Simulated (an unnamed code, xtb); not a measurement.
One start relaxed at several levels (xtb for GFN2-xTB, else the unnamed code in def2-TZVP; the unnamed code runs restricted): H6O3Si2 (intended: SMILES O[Si](O)(O)[SiH3]), every atom displaced at random, sigma 0.30 A.

```xyz
11

O      1.6040     0.6646     1.2446
Si     0.5118    -0.3841     0.6276
O      0.8162    -2.0859    -0.0574
O     -0.5353    -0.9296     1.9209
Si    -0.7061     1.1581    -1.3884
H      1.6233     1.3850     1.8299
H      0.0445    -2.3904    -0.5629
H     -0.9979    -1.4431     0.8702
H     -1.3088     2.4337    -0.9477
H      0.7036     1.2629    -1.8978
H     -1.7552     0.3288    -1.6391
```
Charge 0, spin multiplicity 1.

Bonds are judged by distance (1.2 times the sum of covalent radii, 1.32 for bridging hydrogen, 1.5 where pieces are held stiffly; atoms across a flat four-ring of two O, N, S or halogen bridges, and doubly bridged s-block atoms, are not joined).

| level | first stationary point | lowering from it (kcal/mol) | final structure | point group | O–Si bonds (Å) | Si–Si bonds (Å) | O–H bonds (Å) | lowest mode (cm⁻¹) | rough cost (core-s, shared machine) |
|---|---|---|---|---|---|---|---|---|---|
| GFN2-xTB | very flat minimum (lowest mode 19 cm⁻¹; its symmetry is not resolved) | 0.0 | same bonds | C1 | 1.627 to 1.644 | 2.284 | 0.951 to 0.955 | 19 | - |
| PBE | minimum | 0.0 | same bonds | C1 | 1.653 to 1.667 | 2.349 | 0.970 to 0.972 | 89 | 400 |
| B3LYP (VWN5) | minimum | 0.0 | same bonds | C1 | 1.642 to 1.654 | 2.347 | 0.961 to 0.963 | 92 | 800 |

GFN2-xTB: Another start of this set ends 2.64 kcal/mol lower at this level (H2O3Si + H4Si, closest contact Si···H 2.98 Å; C1).
